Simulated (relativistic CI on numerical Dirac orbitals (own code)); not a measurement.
# Radial parameters of Cn105+

These numbers are calculated, not measured: Dirac-Coulomb-Breit CI, orbitals from a KLI potential per configuration, model QED, unscaled Slater integrals (own radial code, finite nucleus).

Slater integrals F^k, G^k are unscaled and averaged over j, outside the closed core 1s2; ζ comes from projecting the Hamiltonian with its Breit term on Σ l·s of the shell.

- 2s²2p³: F^2(2p,2p) = 2.2687e+06, ζ(2p) = 6.0535e+07 cm⁻¹; <r>(2p) = 0.03887, <r^2>(2p) = 0.001912 (bohr units).
- 2s2p⁴: F^2(2p,2p) = 2.2681e+06, G^1(2s,2p) = 2.6456e+06, ζ(2p) = 6.055e+07 cm⁻¹; <r>(2s) = 0.03942, <r^2>(2s) = 0.001915, <r>(2p) = 0.03888, <r^2>(2p) = 0.001913 (bohr units).
- 2p⁵: ζ(2p) = 6.0566e+07 cm⁻¹; <r>(2p) = 0.0389, <r^2>(2p) = 0.001915 (bohr units).

Averages of the first 10 configurations, taken without configuration mixing, which lowers the lowest level and can move excited configurations by several eV; other configurations of the list can lie among them:

| Configuration | Parity | States | Average energy above the lowest level (eV) |
| --- | --- | --- | --- |
| 2s²2p³ | odd | 20 | 11202.5 |
| 2s2p⁴ | even | 30 | 19361.3 |
| 2p⁵ | odd | 6 | 27636.3 |
| 2s²2p²3s | even | 30 | 33991.7 |
| 2s²2p²3p | odd | 90 | 36384.3 |
| 2s²2p²3d | even | 150 | 38028.7 |
| 2p⁴3s | even | 30 | 50358.7 |
| 2s2p³3s | odd | 80 | 42116.8 |
| 2p⁴3p | odd | 90 | 52721.3 |
| 2p⁴3d | even | 150 | 54370.5 |

Run time: the run behind this took 1.5 s on one thread (processor not recorded).
